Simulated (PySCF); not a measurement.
Isomers of C5H10ClFSi.

All values: PBE0/pcSseg-1 (PySCF) at GFN2-xTB geometries, gas phase, one conformer each.

(1) Rank by HOMO energy, lowest first.
A. `[CH3:1][CH2:2]/[C:3]([Cl:4])=[CH:5]\[SiH2:6][CH2:7][F:8]` with C1–C2–C3–Cl4 69°, C3–C5–Si6–C7 71°, C5–Si6–C7–F8 -73°
B. `[CH2:1]=[CH:2][CH2:3][CH2:4][SiH2:5][C@@H:6]([F:7])[Cl:8]` with C1–C2–C3–C4 -117°, C2–C3–C4–Si5 63°, C3–C4–Si5–C6 59°, C4–Si5–C6–F7 -69°
C. `[F:1][C@H:2]([Cl:3])[SiH2:4][CH2:5][CH:6]1[CH2:7][CH2:8]1` with F1–C2–Si4–C5 63°, C2–Si4–C5–C6 -172°, Si4–C5–C6–C7 -83°
D. `[CH2:1]=[C:2]([CH3:3])[CH2:4][SiH2:5][C@@H:6]([F:7])[Cl:8]` with C1–C2–C4–Si5 102°, C2–C4–Si5–C6 -52°, C4–Si5–C6–F7 171°

(2) Rank by dipole moment, lowest first.
A. `[CH2:1]=[CH:2][SiH2:3][C@@:4]([CH3:5])([Cl:6])[CH2:7][F:8]` with C1–C2–Si3–C4 117°, C2–Si3–C4–C5 -58°, Si3–C4–C7–F8 56°
B. `[CH2:1]=[CH:2][CH2:3][CH2:4][SiH2:5][C@@H:6]([F:7])[Cl:8]` with C1–C2–C3–C4 -117°, C2–C3–C4–Si5 63°, C3–C4–Si5–C6 59°, C4–Si5–C6–F7 -69°
C. `[CH2:1]=[C:2]([CH3:3])[CH2:4][SiH2:5][C@@H:6]([F:7])[Cl:8]` with C1–C2–C4–Si5 102°, C2–C4–Si5–C6 -52°, C4–Si5–C6–F7 171°
D. `[CH3:1][CH2:2]/[C:3]([Cl:4])=[CH:5]\[SiH2:6][CH2:7][F:8]` with C1–C2–C3–Cl4 69°, C3–C5–Si6–C7 71°, C5–Si6–C7–F8 -73°
E. `[CH2:1]=[C:2]([CH3:3])[SiH2:4][C@@H:5]([F:6])[CH2:7][Cl:8]` with C1–C2–Si4–C5 5°, C2–Si4–C5–F6 49°, Si4–C5–C7–Cl8 55°
F. `[F:1][C@H:2]([Cl:3])[SiH2:4][CH2:5][CH:6]1[CH2:7][CH2:8]1` with F1–C2–Si4–C5 63°, C2–Si4–C5–C6 -172°, Si4–C5–C6–C7 -83°

(3) Rank by HOMO–LUMO gap, highest first.
A. `[CH2:1]=[C:2]([CH3:3])[CH2:4][SiH2:5][C@@H:6]([F:7])[Cl:8]` with C1–C2–C4–Si5 102°, C2–C4–Si5–C6 -52°, C4–Si5–C6–F7 171°
B. `[CH2:1]=[C:2]([CH3:3])[SiH2:4][C@@H:5]([F:6])[CH2:7][Cl:8]` with C1–C2–Si4–C5 5°, C2–Si4–C5–F6 49°, Si4–C5–C7–Cl8 55°
C. `[CH3:1][CH2:2]/[C:3]([Cl:4])=[CH:5]\[SiH2:6][CH2:7][F:8]` with C1–C2–C3–Cl4 69°, C3–C5–Si6–C7 71°, C5–Si6–C7–F8 -73°
D. `[F:1][C@H:2]([Cl:3])[SiH2:4][CH2:5][CH:6]1[CH2:7][CH2:8]1` with F1–C2–Si4–C5 63°, C2–Si4–C5–C6 -172°, Si4–C5–C6–C7 -83°
E. `[CH2:1]=[CH:2][CH2:3][CH2:4][SiH2:5][C@@H:6]([F:7])[Cl:8]` with C1–C2–C3–C4 -117°, C2–C3–C4–Si5 63°, C3–C4–Si5–C6 59°, C4–Si5–C6–F7 -69°

## Answers

(1) C (-7.82 eV), B (-7.51 eV), A (-7.39 eV), D (-7.25 eV).

(2) E (0.65 D), A (1.09 D), D (1.50 D), B (1.90 D), F (2.09 D), C (2.82 D).

(3) D (8.11 eV), E (7.61 eV), B (7.46 eV), A (7.27 eV), C (6.62 eV).

All values together:

```csv
SMILES,μ (D),HOMO (eV),LUMO (eV),lowest IAO charge (e),highest IAO charge (e),lowest Hirshfeld charge (e),highest Hirshfeld charge (e)
C=C[SiH2][C@@](C)(Cl)CF,1.09,-7.91,-0.55,-0.420 (C),+0.750 (Si),-0.136 (C),+0.319 (Si)
CC/C(Cl)=C\[SiH2]CF,1.50,-7.39,-0.77,-0.477 (C),+0.745 (Si),-0.170 (C),+0.342 (Si)
C=C(C)C[SiH2][C@@H](F)Cl,2.82,-7.25,0.02,-0.542 (C),+0.759 (Si),-0.154 (C),+0.334 (Si)
C=C(C)[SiH2][C@@H](F)CCl,0.65,-7.61,-0.14,-0.419 (C),+0.726 (Si),-0.118 (C),+0.308 (Si)
C=CCC[SiH2][C@@H](F)Cl,1.90,-7.51,0.10,-0.531 (C),+0.745 (Si),-0.154 (C),+0.326 (Si)
F[C@H](Cl)[SiH2]CC1CC1,2.09,-7.82,0.29,-0.529 (C),+0.758 (Si),-0.153 (C),+0.331 (Si)
```

Conformers: `[CH2:1]=[CH:2][SiH2:3][C@@:4]([CH3:5])([Cl:6])[CH2:7][F:8]` with C1–C2–Si3–C4 117°, C2–Si3–C4–C5 -58°, Si3–C4–C7–F8 56°; `[CH3:1][CH2:2]/[C:3]([Cl:4])=[CH:5]\[SiH2:6][CH2:7][F:8]` with C1–C2–C3–Cl4 69°, C3–C5–Si6–C7 71°, C5–Si6–C7–F8 -73°; `[CH2:1]=[C:2]([CH3:3])[CH2:4][SiH2:5][C@@H:6]([F:7])[Cl:8]` with C1–C2–C4–Si5 102°, C2–C4–Si5–C6 -52°, C4–Si5–C6–F7 171°; `[CH2:1]=[C:2]([CH3:3])[SiH2:4][C@@H:5]([F:6])[CH2:7][Cl:8]` with C1–C2–Si4–C5 5°, C2–Si4–C5–F6 49°, Si4–C5–C7–Cl8 55°; `[CH2:1]=[CH:2][CH2:3][CH2:4][SiH2:5][C@@H:6]([F:7])[Cl:8]` with C1–C2–C3–C4 -117°, C2–C3–C4–Si5 63°, C3–C4–Si5–C6 59°, C4–Si5–C6–F7 -69°; `[F:1][C@H:2]([Cl:3])[SiH2:4][CH2:5][CH:6]1[CH2:7][CH2:8]1` with F1–C2–Si4–C5 63°, C2–Si4–C5–C6 -172°, Si4–C5–C6–C7 -83°.

Cost: 6 timed runs behind this (PBE0/pcSseg-1 NMR shielding; inputs of 18 atoms) took 33 to 67 s of wall time each (median 38 s), on one thread of various Arm Neoverse processors. The hosts were shared, so the times are rough.
